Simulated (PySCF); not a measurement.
Pa⁺ (protactinium, charge +1) across methods

[Rn] 5f2 7s2, one real determinant. Calculation: PySCF 2.14, in cc-pVDZ-X2C (9s8p6d4f1g, 100 functions); the spin-free X2C one-electron Hamiltonian (Gaussian nucleus).

```
method   E (hartree)  mean ε 5f α (eV)  mean ε 7s α (eV)  mean ε 7s β (eV)  Σ⟨r²⟩ (bohr²)   ⟨S²⟩
  PBE0     -27210.07           -11.984           -10.373           -10.243          86.74  2.101
   PBE     -27210.65           -10.386            -9.841            -9.685          86.53  2.104
r2SCAN     -27210.09           -10.906            -9.876            -9.617          87.35  2.009
   UHF  -27202.76367           -16.078           -11.206           -11.071          88.92  2.004
   LDA     -27194.85           -10.385           -10.096            -9.914          86.45  2.009
```

⟨L²⟩ = 24.33 against 30 for a pure H term, so this real determinant mixes terms. Spin-orbit coupling, absent here, splits the open shell strongly. ⟨S²⟩ = 2.10 against 2.00 shows spin contamination.
